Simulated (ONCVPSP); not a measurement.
## Scattering properties, ONCV potential for berkelium

berkelium (Bk), optimised norm-conserving Vanderbilt (ONCV), made with ONCVPSP 4.0.1 (PBE, scalar-relativistic). Core [Xe] 4f14 5d10, reference 5f9 6s2 6p6 7s1 (charge +1). Waves: 6s+7s: rc 1.96 bohr, ncon 3, nbas 7, qcut 6.3 1/bohr, 2 projectors; 6p: rc 2.50 bohr, ncon 5, nbas 9, qcut 6 1/bohr, 2 projectors, debl 1.5 Ha; d scattering state at 0.4 Ha: rc 2.35 bohr, ncon 4, nbas 7, qcut 3.7 1/bohr, 1 projector; 5f: rc 1.70 bohr, ncon 3, nbas 7, qcut 8.6 1/bohr, 2 projectors, debl 2.4 Ha. Local part: polynomial inside 1.15 bohr (lpopt 3, dvloc0 2 Ha). Core correction: polynomial model core, fcfact 0.5.

In the d channel the program set the typed energies aside and used 0.050 Ha.

The phase is arctan(r·R′/R) of the radial function R(r), unwrapped; energies in Ha, scanned from -4 to 5 Ha. A pole is an energy at which the radial function vanishes at the test radius. The pseudo phase is shifted by a multiple of π to meet the all-electron one at the reference energy, and phase errors are pseudo minus all-electron; the curves can meet again beyond the range given. Levels narrower than the energy grid can be missing from the lists of poles. Where the grid stepped over a known ghost or core level, its pole and its step of π were put in at the level’s energy.

For each channel, where are the poles, and over which energies does the pseudopotential scatter like the atom?

| channel | radius (bohr) | reference energy (Ha) | poles, all-electron | poles, pseudo | unbroken range about the reference energy with phases within 0.05 rad | phase error 1 Ha above the reference energy (rad) |
| --- | --- | --- | --- | --- | --- | --- |
| s | 1.99 | -0.34 | -1.77 | -1.77, -1.09 | above -1.1 | +0.000 |
| p | 2.54 | -1.11 | -0.85, 3.31 | -0.85, 2.88, 3.65 | below 2.9 | -0.000 |
| d | 2.39 | 0.05 | 0.92 | 0.85, 2.34 | below 1.2 | -0.030 |
| f | 1.73 | -0.37 | 0.16 | 0.16 | the whole range | +0.000 |

Note: ghosts flagged at negative energy: s at -29.8 eV; GHOST(+) flagged for p at 87.7 eV. A true bound ghost makes a file unfit for plane-wave use.

Phases in the p channel:

```tsv
E (Ha)	all-electron	pseudo
-3.98	1.385	1.385
-3.50	1.364	1.364
-3.02	1.335	1.335
-2.54	1.288	1.288
-2.06	1.191	1.191
-1.58	0.791	0.791
-1.10	-1.327	-1.327
-0.62	-1.680	-1.680
-0.14	-1.858	-1.858
0.34	-2.178	-2.178
0.82	-3.343	-3.344
1.30	-4.262	-4.264
1.78	-4.498	-4.502
2.26	-4.600	-4.606
2.74	-4.660	-4.680
3.22	-4.705	-7.765
3.70	-4.745	-7.859
4.18	-4.787	-7.903
4.66	-4.842	-7.949
```

Timing: the ONCVPSP run behind this took 6 s of wall time on one thread (processor not recorded).
